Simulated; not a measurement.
A set of 12 reactions (ligand exchange), with CCSD(T)/CBS values in kJ/mol:

```csv
reaction,ΔE
`CB[SiH2][SiH2]Cl` + CH₃OH → `CO[SiH2][SiH2]Cl` + `BC`,-87.1
`C=C[SiH2][SiH2]F` + `N[SiH2][SiH3]` → `F[SiH2]N[SiH2][SiH3]` + `C=C[SiH3]`,-91.7
`[AlH2][O][SiH2]Br` + `BO` → `BO[SiH2]Br` + `[OH][AlH2]`,34.6
`BC(O)CC` + `C=CS` → `BSC=C` + `CCCO`,-101.2
`[SiH3][SiH]1CBC1` + `CC(=N)[SiH3]` → `C/C([SiH3])=N\[SiH3]` + `B1C[SiH2]C1`,-20.1
`C#CSS[SiH2]C` + `OB[SiH3]` → `C[SiH2]OB[SiH3]` + `C#CSS`,-24.5
`[CH3][Sn]([F])([F])[C]#N` + H–F → `[CH3][Sn]([F])([F])[F]` + `C#N`,-41.7
`[OH][W](=[S])(=[S])[Cl]` + H–F → `[OH][W]([F])(=[S])=[S]` + HCl,15.9
`F[Si](F)(Cl)[SiH2]Cl` + NH₃ → `N[Si](F)(F)Cl` + `[SiH3]Cl`,-84.7
`C[Se]P` + H₂Te → `P[TeH]` + `C[SeH]`,-11.8
`[CH3][InH][Cl]` + HBr → `[CH3][InH][Br]` + HCl,-18.8
`C[Se][GaH][F]` + HCl → `C[Se][GaH][Cl]` + H–F,-37.9
```

Isolated molecules relaxed with PBE0-D4/def2-TZVP; ΔE leaves out vibrations. CBS: MP2 limit from def2 TZ/QZ plus the TZ coupled-cluster correction, frozen cores. This one scheme is used for every species. DFT in def2-TZVPP. B3LYP here is the variant with VWN-RPA as its local correlation; programs differ in this. def2 core potentials past Kr. For Br, Ga, In, Se, Sn, Te, W outer-core shells are correlated without core-valence functions, which leaves a few kJ/mol of doubt a bond. Scalar relativity is left out up to krypton. Each species was taken in one conformer, which may not be the lowest. Close contacts that the SMILES don't draw, and that count in the energies: O···B 1.67 Å in `BC(O)CC`.

**Question.** Give the mean, mean absolute and largest difference (level minus CCSD(T)/CBS, kJ/mol) for: PBE-D4, r2SCAN-D4, B3LYP-D4, B2PLYP, PBE, r2SCAN, HF/def2-TZVPP, MP2/def2-TZVPP, SCS-MP2/def2-TZVPP, CCSD/def2-TZVPP, CCSD(T)/def2-TZVPP, MP2/def2-QZVPP, MP2/CBS(def2), CCSD/CBS(def2). (Best estimate.)

**Answer.** The calculation gave: 
| level | mean | mean absolute | largest |
| --- | --- | --- | --- |
| PBE-D4 | 7.6 | 10.8 | 23.1 |
| r2SCAN-D4 | 0.7 | 5.5 | -16.5 |
| B3LYP-D4 | -0.9 | 4.8 | -12.9 |
| B2PLYP | -2.4 | 4.8 | 10.7 |
| PBE | 6.4 | 10.9 | 22.4 |
| r2SCAN | 0.4 | 5.4 | -17.6 |
| HF/def2-TZVPP | -12.6 | 14.5 | -30.5 |
| MP2/def2-TZVPP | 0.5 | 5.3 | 19.6 |
| SCS-MP2/def2-TZVPP | -1.9 | 5.3 | -12.4 |
| CCSD/def2-TZVPP | -1.2 | 3.8 | -8.2 |
| CCSD(T)/def2-TZVPP | 0.7 | 2.5 | 5.7 |
| MP2/def2-QZVPP | -0.2 | 5.2 | 21.8 |
| MP2/CBS(def2) | -0.2 | 5.5 | 23.7 |
| CCSD/CBS(def2) | -1.9 | 2.1 | -4.4 |

The largest T1 diagnostic in the set is 0.022, for `[OH][W]([F])(=[S])=[S]` (customary mark 0.02).

CCSD(T)/CBS is a level of theory with its own doubt, and the functionals carry their triple-zeta basis error, so these figures describe this set and don't rank the functionals.

Wall-clock times of runs on species here (2 to 14 atoms): PBE-D4/def2-TZVPP single point (44 runs), 0.2 to 8.1 s each on 2 to 4 threads, plus one NVIDIA H100 GPU for one of the runs; r2SCAN-D4/def2-TZVPP single point (44 runs), 0.5 to 13 s each on 2 to 4 threads, plus one NVIDIA H100 GPU for one of the runs; MP2/def2-QZVPP single point (30 runs), 3.2 to 54 s each on 2 to 4 threads, plus one NVIDIA H100 GPU for 3 of the runs; PBE0-D4/def2-TZVP vibrational analysis (35 runs), 1.2 s to 3.4 min each on 2 to 4 threads, plus one NVIDIA H100 GPU for 2 of the runs. They ran on various AMD EPYC, Arm Neoverse and Intel Xeon processors (where recorded). Some hosts and some GPUs were shared, and the program was a development build.
